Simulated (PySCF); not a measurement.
## Unknowns

- geometry from GFN2-xTB
- PBE0/pcSseg-1 with gauge-including orbitals
- run in PySCF 2.14
- gas phase, fast rotation and ring inversion assumed for equivalent nuclei, non-relativistic, a single conformation

Chemical shifts δ = σref − σ; TMS for 1H (31.72 ppm) and 13C (186.93 ppm), all at this level. Splittings of carbon signals by F and P are missing where no couplings were computed. Where no couplings were computed, multiplicities follow the n + 1 count of equivalent neighbours, and m marks all less simple cases (inequivalent or close neighbours, rings, F or P nearby). Shifts are as computed. Against solution values, carbons near 30 ppm lie about +3 ppm off and those near 130 ppm about +5 ppm. Of 1211 compounds with measured shifts, 218 miss one by over three times the rms of a fit or turn the order of signals round; such compounds aren't used in these exercises.

(1) C$_{9}$H$_{8}$F$_{2}$. 1H NMR (400 MHz, computed): δ 6.47 (m, 1H), 6.42 (m, 1H), 6.30 (m, 1H), 6.17 (m, 1H), 5.97 (m, 1H), 5.54 (m, 1H), 5.05 (m, 2H). 13C{1H} NMR (computed): δ 170.2, 148.1, 145.8, 143.6, 139.1, 133.4, 132.3, 113.6, 87.6. Give a structure.

(2) C$_{9}$H$_{8}$F$_{2}$. 1H NMR (600 MHz, computed): δ 6.50 (m, 1H), 6.10 (d, 1H), 6.04 (m, 1H), 5.78 (m, 1H), 5.56 (m, 1H), 5.54 (m, 1H), 4.81 (m, 1H), 4.77 (m, 1H). 13C{1H} NMR (computed): δ 152.6 (C), 149.1 (CH), 145.1 (CH), 139.9 (CH), 138.5 (C), 136.3 (CH), 133.3 (CH), 120.5 (CH2), 120.2 (CH). Give a structure.

## Answers

(1) SMILES FCC1=C/C=C\C=C/C(F)=C\1. Rings plus π bonds: 5 (1 ring in the answer). 9 carbon signals for 9 carbons: no two carbons are equivalent. Carbon types of the structure: 2 × C, 6 × CH, 1 × CH2, which accounts for all hydrogens. δC 170.2, 145.8: fully substituted alkene carbon. δC 148.1, 143.6, 139.1, 133.4, 132.3, 113.6: alkene CH; an sp2 carbon of a C=C bond. δC 87.6: allylic sp3 CH2 bonded to F; deshielded by the electronegative neighbour. δH 5.05: hydrogen on an allylic sp3 CH2 bonded to F; its carbon carries F, hence the downfield position.

The data come from this structure; uniqueness wasn't tested.

(2) SMILES C=C1C=CC=CC(C(F)F)=C1. Rings plus π bonds: 5 (1 ring in the answer). 9 carbon signals for 9 carbons: no two carbons are equivalent. Carbon types of the structure: 2 × C, 6 × CH, 1 × CH2, which accounts for all hydrogens. δC 152.6, 138.5: fully substituted alkene carbon; the olefinic region. δC 149.1, 145.1, 139.9, 136.3, 133.3: alkene CH; as expected for a trigonal carbon in a double bond. δC 120.5: terminal =CH2 carbon; as expected for a trigonal carbon in a double bond. δC 120.2: allylic sp3 CH bonded to 2 F; 2 electronegative neighbours deshield it.

The shifts were computed for this structure.

Run times: of two timed runs behind this (PBE0/pcSseg-1 NMR shielding; inputs of 19 atoms), the shorter took 46 s of wall time and the longer 70 s, on one thread of AMD EPYC 7R43. The hosts were shared, so the times are rough.
